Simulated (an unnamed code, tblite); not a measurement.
Removing and adding an electron: Nb(CH2)(SMe)3 (C₄H₁₁NbS₃). The state is a singlet with charge 0. Geometry: PBE-D4/def2-SVP. The unnamed code, gas phase; energy differences of separate SCF runs; the oxidised species was run as a doublet alone; the reduced species was run as a doublet alone.

Cartesian coordinates in Å:
```
Nb 0.487 0.586 -0.114
C 2.265 -0.082 -0.168
H 2.355 0.037 0.955
H 3.178 -0.463 -0.655
S 0.524 2.475 1.300
C -1.293 2.796 1.327
H -1.806 2.368 0.441
H -1.444 3.893 1.316
H -1.731 2.367 2.248
S -0.816 -1.134 0.844
C 0.203 -2.422 1.662
H 1.028 -2.736 0.997
H -0.450 -3.286 1.889
H 0.616 -2.024 2.609
S -0.455 1.063 -2.232
C -0.633 -0.615 -2.982
H 0.358 -1.040 -3.225
H -1.213 -0.491 -3.917
H -1.174 -1.293 -2.294
```

In the def2 sets Nb takes a core potential; there is no spin–orbit coupling. The xTB rows come from tblite. HSE06 is defined as in plane-wave codes, on full-range PBE exchange. HOMO above LUMO, or a gap near zero within one spin, warns that the state may not be the lowest or that an electron is smeared out.

```
             level  −HOMO (eV)  vertical IE (eV)  −LUMO (eV)  vertical EA (eV)  HOMO–LUMO gap (eV)  IE − EA (eV)                                                                remarks
          GFN1-xTB       10.37             12.83        8.82              6.45                1.54          6.38                                                                      –
 PBE0-D4/def2-TZVP        6.79              8.20        2.11                 –                4.67             –                                restricted SCF unstable in HF (singlet)
PBE0-D4/def2-TZVPD        6.80                 –        2.14              0.91                4.66             –  HOMO above zero (-1 doublet), restricted SCF unstable in HF (singlet)
HSE06-D4/def2-TZVP        6.39              8.19        2.48                 –                3.91             –                                restricted SCF unstable in HF (singlet)
```

**Question.** Estimate the rows for GFN2-xTB, PBE-D4/def2-TZVP, PBE-D4/def2-TZVPD, HSE06-D4/def2-TZVPD.

**Answer.** 
```
              level  −HOMO (eV)  vertical IE (eV)  −LUMO (eV)  vertical EA (eV)  HOMO–LUMO gap (eV)  IE − EA (eV)                                                                remarks
           GFN2-xTB       10.08             12.46        8.29              5.91                1.79          6.55                                                                      –
   PBE-D4/def2-TZVP        5.67              7.97        2.82                 –                2.86             –                             gap within one spin near zero (+1 doublet)
  PBE-D4/def2-TZVPD        5.70                 –        2.86              0.77                2.85             –  HOMO above zero (-1 doublet), restricted SCF unstable in HF (singlet)
HSE06-D4/def2-TZVPD        6.40                 –        2.51              0.90                3.90             –  HOMO above zero (-1 doublet), restricted SCF unstable in HF (singlet)
```

   A HOMO above zero means that the electron is unbound at that level or that self-interaction error raises the level; the energy of removing that electron tells which. Raw xTB energy differences between charge states are shifted by several eV; the methods need an empirical correction for them.

Cost: timed runs behind this (inputs of 19 atoms), on 2 threads of AMD EPYC 7R13, plus one NVIDIA H100 GPU. For example: PBE-D4/def2-TZVPD single point in the unnamed code (2 runs), 6 to 9 s each on one NVIDIA H100 GPU, with 2 threads; PBE-D4/def2-TZVP single point in the unnamed code (2 runs), 4.4 to 13 s each on one NVIDIA H100 GPU, with 2 threads; PBE0-D4/def2-TZVP single point in the unnamed code (2 runs), 7 to 12 s each on one NVIDIA H100 GPU, with 2 threads; PBE0-D4/def2-TZVPD single point in the unnamed code (2 runs), 5.5 to 23 s each on one NVIDIA H100 GPU, with 2 threads. This isn't a like-for-like benchmark. The hosts and some GPUs were shared, so the times are rough. The unnamed code was a development build.
